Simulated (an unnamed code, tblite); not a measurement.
Removing and adding an electron: CrCl tetracyanoporphyrin (C24H8ClCrN8). The state is a quartet with charge 0. Geometry: PBE-D4/def2-SVP. The unnamed code, gas phase; energy differences of separate SCF runs; the oxidised species was run as a quintet alone; the reduced species was run as a triplet alone.

Cartesian coordinates in Å:
```
N -1.396 4.679 3.584
C -1.138 3.767 2.890
C -0.829 2.653 2.044
C -0.995 2.828 0.655
C -1.460 4.051 0.042
C -1.480 3.826 -1.310
C -1.026 2.469 -1.507
N -0.745 1.865 -0.299
C -0.899 1.853 -2.768
C -1.238 2.634 -3.920
N -1.520 3.273 -4.864
C -0.465 0.529 -2.987
C -0.349 -0.080 -4.292
C 0.106 -1.357 -4.086
C 0.262 -1.512 -2.658
N -0.101 -0.358 -1.996
C 0.719 -2.691 -2.036
C 1.052 -3.797 -2.884
N 1.322 -4.704 -3.579
C 0.873 -2.870 -0.646
C 1.338 -4.094 -0.033
C 1.356 -3.869 1.319
C 0.903 -2.511 1.516
N 0.600 -1.915 0.310
C 0.786 -1.892 2.777
C 1.146 -2.666 3.927
N 1.437 -3.301 4.870
C 0.341 -0.572 2.996
C 0.225 0.037 4.301
C -0.229 1.314 4.095
C -0.384 1.470 2.667
N -0.044 0.308 2.006
H -1.735 4.960 0.589
H -1.774 4.510 -2.114
H -0.590 0.417 -5.238
H 0.319 -2.135 -4.827
H 1.610 -5.003 -0.580
H 1.647 -4.554 2.123
H 0.462 -0.461 5.247
H -0.445 2.092 4.836
Cr 0.138 0.048 -0.010
Cl 2.198 0.757 -0.157
```

The xTB rows come from tblite. B3LYP takes the VWN-RPA correlation. Single mean-field runs in def2-SVP are fitted with def2-universal-jkfit. HOMO above LUMO, or a gap near zero within one spin, warns that the state may not be the lowest or that an electron is smeared out.

Estimate orbital energies and vertical ionisation energies and electron affinities at: GFN1-xTB; GFN2-xTB; PBE-D4/def2-SVP; BLYP-D4/def2-SVP; r2SCAN-D4/def2-SVP; B3LYP-D4/def2-SVP; PBE0-D4/def2-SVP.


```csv
level,−HOMO (eV),vertical IE (eV),−LUMO (eV),vertical EA (eV),HOMO–LUMO gap (eV),IE − EA (eV),remarks
GFN1-xTB,–,13.46,–,9.44,–,4.02,–
GFN2-xTB,–,12.98,–,8.56,–,4.42,–
PBE-D4/def2-SVP,6.45,8.10,4.64,–,1.81,–,"gap within one spin near zero (+1 quintet), lower spin may lie lower (+1 quintet)"
BLYP-D4/def2-SVP,6.18,7.88,4.39,–,1.79,–,"gap within one spin near zero (+1 quintet), lower spin may lie lower (+1 quintet)"
r2SCAN-D4/def2-SVP,6.67,8.25,4.75,–,1.92,–,–
B3LYP-D4/def2-SVP,6.89,8.18,4.25,–,2.65,–,–
PBE0-D4/def2-SVP,7.12,8.24,4.25,–,2.87,–,spin-contaminated (⟨S²⟩ 6.15) (+1 quintet)
```

Run but left out: HF/def2-SVP (quartet: ⟨S²⟩ 6.38, where a pure state has 3.75); PBE-D4/def2-SVP, BLYP-D4/def2-SVP, r2SCAN-D4/def2-SVP, B3LYP-D4/def2-SVP, PBE0-D4/def2-SVP (charge -1 triplet: ⟨S²⟩ 2.84 to 3.04, where a pure state has 2.00).   HOMO and LUMO are the levels of the spin that leaves or enters (xTB has no such levels and no spin-polarisation term). Other spin states of the ions may lie lower, which would lower the ionisation energy or raise the affinity. Raw xTB energy differences between charge states are shifted by several eV; the methods need an empirical correction for them.

Wall-clock times with 42 atoms in the input: B3LYP-D4/def2-SVP single point in the unnamed code (2 runs), 8.6 to 10 s each on one NVIDIA H100 GPU, with 2 threads; BLYP-D4/def2-SVP single point in the unnamed code (2 runs), 7.5 to 12 s each on one NVIDIA H100 GPU, with 2 threads; PBE-D4/def2-SVP single point in the unnamed code (2 runs), 7.5 to 12 s each on one NVIDIA H100 GPU, with 2 threads; r2SCAN-D4/def2-SVP single point in the unnamed code (2 runs), 9.5 to 11 s each on one NVIDIA H100 GPU, with 2 threads; PBE0-D4/def2-SVP single point in the unnamed code (2 runs), 10 to 13 s each on one NVIDIA H100 GPU, with 2 threads. They ran on 2 threads of AMD EPYC 7R13, plus one NVIDIA H100 GPU. The times give a sense of scale, and aren't a controlled comparison. The hosts and some GPUs were shared, so the times are rough. The unnamed code was a development build.
